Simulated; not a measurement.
All-electron atom: Rf I in [Rn] 5f14 6d2 7s2 (the NIST ground configuration).

All-electron calculation, scalar-relativistic Kohn-Sham, LDA (Slater exchange, Perdew-Zunger correlation), spin-polarised, spherical densities, finite nucleus; open shells are filled with parallel spins first (spin-orbit coupling, left out, can overturn this in heavy ions); Fermi nuclear charge, rms radius 5.95 fm (estimated from 0.836 A^(1/3) + 0.57 fm). Program: a radial shooting solver on a logarithmic mesh with Libxc functionals.

Energy parts (hartree):
total: -38442.6999
kinetic: 48060.3438
electron-nucleus: -99960.2220
Hartree: 14031.8111
exchange-correlation: -574.6328

Orbitals (lengths in bohr, moments of r in powers of bohr; r(max) is where P^2 peaks):
orbital  occ.  eigenvalue (hartree)    r(max)       <r^4>      <r^2>
1s down     1             -5789.210  0.006359   9.885e-08  0.0001814
1s up       1             -5789.210  0.006359   9.885e-08  0.0001814
2s up       1             -1137.677   0.03950  0.00001265   0.002663
2s down     1             -1137.676   0.03950  0.00001265   0.002663
2p up       3             -896.9430   0.03522  0.00001338   0.002578
2p down     3             -896.9422   0.03522  0.00001338   0.002578
3s up       1             -298.1147    0.1130   0.0004457    0.01715
3s down     1             -298.1145    0.1130   0.0004457    0.01715
3p up       3             -233.0625    0.1191   0.0005954    0.01950
3p down     3             -233.0623    0.1191   0.0005954    0.01950
3d up       5             -187.0333   0.09803   0.0004699    0.01646
3d down     5             -187.0328   0.09803   0.0004699    0.01646
4s up       1             -81.20050    0.2504    0.008508    0.07727
4s down     1             -81.19985    0.2504    0.008508    0.07727
4p up       3             -60.06699    0.2741     0.01278    0.09399
4p down     3             -60.06634    0.2741     0.01278    0.09399
4d up       5             -42.53601    0.2765     0.01559     0.1014
4d down     5             -42.53527    0.2765     0.01559     0.1014
4f up       7             -25.25849    0.2348     0.01513    0.09410
4f down     7             -25.25782    0.2348     0.01513    0.09410
5s up       1             -19.24629    0.5048      0.1322     0.3081
5s down     1             -19.24493    0.5048      0.1322     0.3081
5p up       3             -12.35544    0.5693      0.2309     0.4035
5p down     3             -12.35424    0.5693      0.2309     0.4035
5d up       5              -6.22094    0.6317      0.4320     0.5375
5d down     5              -6.21954    0.6317      0.4314     0.5373
6s up       1              -2.84444     1.046       3.058      1.458
6s down     1              -2.83443     1.045       3.028      1.451
6p up       3              -1.24102     1.283       8.916      2.418
6p down     3              -1.22100     1.280       8.753      2.397
5f up       7              -0.64405    0.7421       2.399      1.080
5f down     7              -0.63811    0.7418       2.323      1.068
7s up       1              -0.23167     2.736       222.3      11.87
7s down     1              -0.20422     2.762       251.2      12.49
6d up       2              -0.09661     1.959       190.5      9.407
6d down     0              -0.06831     1.950       257.2      10.48
7p up       0              -0.05098     4.199        1701      31.27
7p down     0              -0.03836     4.414        2373      36.23

The highest occupied level is 6d up at -2.629 eV. For comparison, the ionisation energy in NIST's Atomic Spectra Database is 6.02 eV (theoretical). In exact Kohn-Sham theory the highest level is minus the ionisation energy, but local and semilocal functionals leave it too shallow, through self-interaction and a potential that decays too fast; potentials with the right tail come closer. Spin moment in Bohr magnetons: 2. The density falls to 0.001 e/bohr^3 at r = 4.96 bohr.

Run time: the run behind this took 0.37 s on one thread (processor not recorded).
